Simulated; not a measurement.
Born–Oppenheimer molecular dynamics of CH5ClF2Si (10 atoms, charge 0, multiplicity 1). It starts at the highest image of a converged band. Of that band: Neighbouring images differ by up to 1.3 eV, so the band resolves the path poorly. A vibrational analysis at the climbing image gives one clearly imaginary mode, 669i cm⁻¹: a first-order saddle point.

Theory: RKS PBE0-D4/def2-SVP.

```json
{
  "ensemble": "NVE (velocity Verlet)",
  "time step": "0.5 fs",
  "steps asked": "200",
  "starting velocities drawn for": "100 K",
  "seed": "11627"
}
```

First frame:

```xyz
10
Properties=species:S:1:pos:R:3
Si -0.882 0.321 -0.347
C 0.898 -0.624 0.119
F -1.054 -0.785 -1.540
F -0.619 1.617 -1.262
H -2.112 0.052 0.406
H 0.491 0.362 0.836
Cl -0.272 1.673 1.574
H 0.501 -1.636 0.271
H 1.315 -0.493 -0.888
H 1.735 -0.487 0.830
```

(1) How far do the bonds stretch over the last three quarters of this one trajectory? (Pairs bonded in most of those frames.)

## Answers

(1) 
```tsv
bond	mean (Å)	spread (Å)	shortest	longest
Si1–F3	1.644	0.012	1.62	1.66
Si1–F4	1.610	0.016	1.58	1.63
Si1–H5	1.476	0.006	1.46	1.49
Si1–Cl7	2.131	0.105	2.00	2.34
C2–H6	1.108	0.016	1.09	1.17
C2–H8	1.097	0.005	1.09	1.11
C2–H9	1.097	0.012	1.08	1.12
C2–H10	1.100	0.005	1.09	1.11
```

Mean temperature of the second half: 1834 K. The conserved energy stayed within 0.029 meV per atom of its start (net change 0.0026 meV per atom), so the integration is sound. The system heated up, since it started high on the potential surface and ran downhill. A run of 0.1 ps of so small a system gives no equilibrium averages. The orbitals stay closed-shell, which can raise the energy where a bond breaks towards radicals; this wasn't checked here.

Run time: 9.5 min on 2 threads of Intel(R) Xeon(R) Platinum 8259CL CPU @ 2.50GHz (Skylake/Cascade Lake) (shared host), peak memory 0.26 GiB.
